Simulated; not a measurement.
All-electron atom: U XXXIII in [Kr] 4d10 4f14 (the NIST ground configuration). Method: Dirac Kohn-Sham, LB94 model potential, spin-unpolarised, spherical densities, finite nucleus; Fermi nuclear charge, rms radius 5.8571 fm; computed with a radial shooting solver on a logarithmic mesh with Libxc functionals.

Radial electron density D(r) = 4 pi r^2 rho(r):

r (bohr)  D(r) (e/bohr)
0.001999          53.53
0.002272          61.57
0.002582          70.32
0.002935          79.69
0.003336          89.52
0.003821          100.2
0.004343          110.1
0.004936          119.5
0.00561           127.9
0.006377          134.8
0.007247          139.7
0.008303          142.4
0.009437          142.3
0.01073           140.0
0.01219           135.8
0.01385           131.0
0.01587           126.5
0.01804           124.7
0.0205            126.6
0.0233            132.8
0.02649           143.2
0.0301            155.8
0.03449           168.4
0.0392            175.9
0.04455           176.4
0.05063           169.7
0.05755           158.1
0.06541           147.0
0.07494           141.9
0.08517           146.5
0.0968            157.7
0.11              168.2
0.125             169.4
0.1433            156.0
0.1628            134.0
0.1851            113.5
0.2103            104.0
0.239             107.1
0.2717            115.3
0.3113            116.9
0.3538            105.1
0.4021            82.05
0.457             54.97
0.5194            31.34
0.5903            15.05
0.6763            5.626
0.7686            1.805
0.8736           0.4610
0.9929          0.09111
1.128           0.01346
1.283          0.001423

D(r) has 4 maxima, at r = 0.00885, 0.0421, 0.119, 0.297 bohr, and minima at 0.0182, 0.0749, 0.215 bohr, inside which lie 2.08, 10.94, 30.69 electrons.

Time and hardware: the run behind this needed 0.27 s (wall time) on one thread (processor not recorded).
